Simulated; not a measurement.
Reaction (substitution at a C–S bond): `CSC(C)F` + `NBCN` → `CNBCN` + `CC(F)S`

Computed with an electronic-structure code on PBE0-D4/def2-TZVP structures; ΔE is electronic, products minus reactants. CBS: MP2 limit from def2 TZ/QZ plus the TZ coupled-cluster correction, frozen cores. DFT in def2-TZVPP. Each species was taken in one conformer, which may not be the lowest.

```
             level  ΔE (kJ/mol)
            r2SCAN         28.8
     HF/def2-TZVPP         21.6
SCS-MP2/def2-TZVPP         25.8
     HF/def2-QZVPP         21.6
    MP2/def2-QZVPP         31.1
SCS-MP2/def2-QZVPP         27.7
      HF/CBS(def2)         21.6
     MP2/CBS(def2)         32.6
```

**Question.** What does CCSD(T)/CBS give? (An estimate is asked.)

**Answer.** Computed: +27.8 kJ/mol. The listed levels differ from it by 1.0, -6.2, -2.0, -6.2, 3.3, -0.1, -6.2, 4.8 kJ/mol.

Largest T1 diagnostic among the species: 0.011.

The D4 term adds +3.1 kJ/mol with B3LYP and +1.7 kJ/mol with PBE0; it sums over pairs of atoms, weighted by their polarisabilities, and B3LYP, whose exchange is more repulsive, gets the larger term.

B3LYP here is the variant with VWN-RPA as its local correlation; programs differ in this.

CCSD(T)/CBS has its own doubt, a few kJ/mol and more with outer-core shells, so smaller differences from it don't rank the levels.

Wall times of runs on species here (9 to 14 atoms): PBE0-D4/def2-TZVPP single point (4 runs), 2.2 to 7 s each on 2 to 4 threads; PBE0-D4/def2-TZVP vibrational analysis (2 runs), 2.8 to 4.3 min each on 2 threads. They ran on various Arm Neoverse and Intel Xeon processors. The hosts were shared with other jobs. The program was a development build.
